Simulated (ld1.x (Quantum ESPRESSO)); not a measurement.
## BLYP PAW dataset for cadmium, fully relativistic all-electron reference.

ld1.x (Quantum ESPRESSO) 7.5 input, shortened:

```
&input
   title='Cd', zed=48., rel=2, dft='BLYP', iswitch=3,
   config='[Kr] 4d10 5s1.5 5p0.5', rel_dist='average'
 /
 &inputp
   pseudotype=3, lpaw=.true., tm=.true., lloc=-1, rcloc=1.25,
   nlcc=.true., new_core_ps=.true., rcore=0.80,
   which_augfun='BESSEL', rmatch_augfun=0.75
 /
6
5S  1  0   1.50   0.00  1.90  2.45  0.0
5S  1  0   0.00   0.05  1.90  2.45  0.0
5P  2  1   0.50   0.00  2.40  3.25  0.0
5P  2  1   0.00   1.95  2.40  3.25  0.0
4D  3  2  10.00   0.00  1.00  1.15  0.0
4D  3  2   0.00   1.10  1.00  1.15  0.0
 &test
   configts(1)='4d10 5s1.5 5p0.5'
 /
```

Open shells are filled in proportion to 2j + 1 (rel_dist='average').

All-electron outer shells of the reference configuration (BLYP, scalar-relativistic, ld1.x):

```json
{"shell": "4s", "level (eV)": "-106.78", "outermost node (bohr)": "0.43", "outermost maximum (bohr)": "0.79"}
{"shell": "4p", "level (eV)": "-67.81", "outermost node (bohr)": "0.43", "outermost maximum (bohr)": "0.84"}
{"shell": "4d", "level (eV)": "-12.58", "outermost node (bohr)": "0.42", "outermost maximum (bohr)": "0.98"}
{"shell": "5s", "level (eV)": "-6.33", "outermost node (bohr)": "1.06", "outermost maximum (bohr)": "2.32"}
{"shell": "5p", "level (eV)": "-1.66", "outermost node (bohr)": "1.19", "outermost maximum (bohr)": "3.25"}
```

Question: Does the generator finish with these settings?

Answer: No. ld1.x (Quantum ESPRESSO) 7.5 stopped with "new_paw_hamiltonian: negative rho": the spherical valence density built from the smooth waves and the augmentation charge turned negative at some radius.

Time and hardware: the run behind this lasted 0.2 s of wall time on one thread (processor not recorded).
